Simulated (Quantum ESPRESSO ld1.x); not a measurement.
All-electron atom: Rn3+ in [Xe] 4f14 5d9 6s2 6p3 6d1 (not the ground configuration).

Calculated with ld1.x of Quantum ESPRESSO 7.5: non-relativistic Kohn-Sham, LDA (Slater exchange, Perdew-Zunger correlation), spin-polarised, spherical densities, point nucleus; open shells are filled with parallel spins first; relativity is left out, which matters for an element this heavy.

Energy parts (hartree):
part                       energy
total                 -21856.7228
kinetic                21850.2303
electron-nucleus      -51835.0077
Hartree                 8508.4494
exchange-correlation    -380.3948

Orbitals (lengths in bohr, moments of r in powers of bohr; <r^-3> diverges for s and p1/2):
| orbital | occ. | eigenvalue (hartree) | <r^-3> |
|---|---|---|---|
| 1s up | 1 | -3206.29 | - |
| 1s down | 1 | -3206.28 | - |
| 2s up | 1 | -548.111 | - |
| 2s down | 1 | -548.103 | - |
| 2p up | 3 | -529.067 | 22760 |
| 2p down | 3 | -529.059 | 22760 |
| 3s up | 1 | -134.889 | - |
| 3s down | 1 | -134.883 | - |
| 3p up | 3 | -125.693 | 5066 |
| 3p down | 3 | -125.687 | 5066 |
| 3d up | 5 | -108.468 | 914.0 |
| 3d down | 5 | -108.461 | 914.0 |
| 4s up | 1 | -32.7393 | - |
| 4s down | 1 | -32.7295 | - |
| 4p up | 3 | -28.6177 | 1256 |
| 4p down | 3 | -28.6073 | 1256 |
| 4d up | 5 | -20.9592 | 204.9 |
| 4d down | 5 | -20.9477 | 204.9 |
| 4f up | 7 | -10.4621 | 49.54 |
| 4f down | 7 | -10.4498 | 49.58 |
| 5s up | 1 | -7.35568 | - |
| 5s down | 1 | -7.31464 | - |
| 5p up | 3 | -5.86459 | 269.5 |
| 5p down | 3 | -5.82208 | 270.1 |
| 5d up | 5 | -3.33430 | 34.16 |
| 5d down | 4 | -3.28607 | 34.40 |
| 6s up | 1 | -1.81570 | - |
| 6s down | 1 | -1.72114 | - |
| 6p up | 3 | -1.40833 | 45.36 |
| 6p down | 0 | -1.31175 | 45.54 |
| 6d up | 1 | -0.81424 | 4.455 |
| 6d down | 0 | -0.73206 | 4.023 |

The highest occupied level is 6d up at -22.157 eV. The configuration is held as typed, so some empty levels lie below it. The density falls to 0.001 e/bohr^3 at r = 4.10 bohr. Summed over all electrons, <r^2> = 56.80 bohr^2, which gives a Langevin (diamagnetic) susceptibility term of -45 x 10^-6 cm^3/mol.

Run on one thread of a shared host, so times are rough (Intel(R) Xeon(R) Processor @ 2.60GHz): 0.57 s of CPU time, 1.4 s wall, 28 iterations on 2009 mesh points.
